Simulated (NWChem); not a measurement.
|  | SMILES | formula | geometry optimised at |
|---|---|---|---|
| A | [F][InH2] | InH2F | PBE-D3(BJ)/def2-SVP |
| B | [ZnH][SeH] | ZnH2Se | PBE-D3(BJ)/def2-SVP |
| C | F/C([SiH3])=C\[SiH3] | C2H7FSi2 | PBE-D3(BJ)/def2-SVP |
| D | C#CBO | C2H3BO | PBE0/def2-SVP |

Rank by static isotropic polarisability, lowest first, as NWChem gives it at B3LYP/def2-SVPD; def2 core potentials past Kr. Flexible species stand in one conformer each, which need not be the lowest.

A (37.3 bohr³), D (42.4 bohr³), B (58.4 bohr³), C (85.8 bohr³)
